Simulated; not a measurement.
Spin states of [CH2Cl]+, started from a rough xTB geometry. Each multiplicity (1, 3) was relaxed separately, from its own PBE0/def2-TZVP geometry; that of the singlet:

```xyz
4

C     -0.1293    -0.0002    -0.0008
Cl     1.4557     0.0022     0.0084
H     -0.6646     0.9510    -0.0138
H     -0.6618    -0.9530     0.0061
```

Charge 1. Energies are electronic, without zero-point terms. Only these multiplicities were tried. The multiplicity alone is fixed; the spatial state is the one that the search reached.

Question: What spin state does frozen-core CCSD(T)/def2-TZVP (unrestricted) prefer here?

Answer: Singlet < triplet. The singlet lies lowest; the triplet follows 72.0 kcal/mol above it.

| state | ΔE (kcal/mol) | <S²> of the reference | point group | bonding | Hessian |
|---|---|---|---|---|---|
| singlet | 0.0 | 0.00 | C2v | same bonds, trigonal planar | minimum |
| triplet | 72.0 | 2.02 | Cs | same bonds, pyramidal, angles summing to 348° | minimum |

- singlet: distances C1–Cl2 1.596 Å, C1–H3 1.091 Å, C1–H4 1.091 Å; angles at C1 119, 119, 122°.
- triplet: distances C1–Cl2 1.683 Å, C1–H3 1.100 Å, C1–H4 1.100 Å; angles at C1 114, 114, 120°.

singlet: The T1 diagnostic is 0.024, a warning sign for a single-reference method.
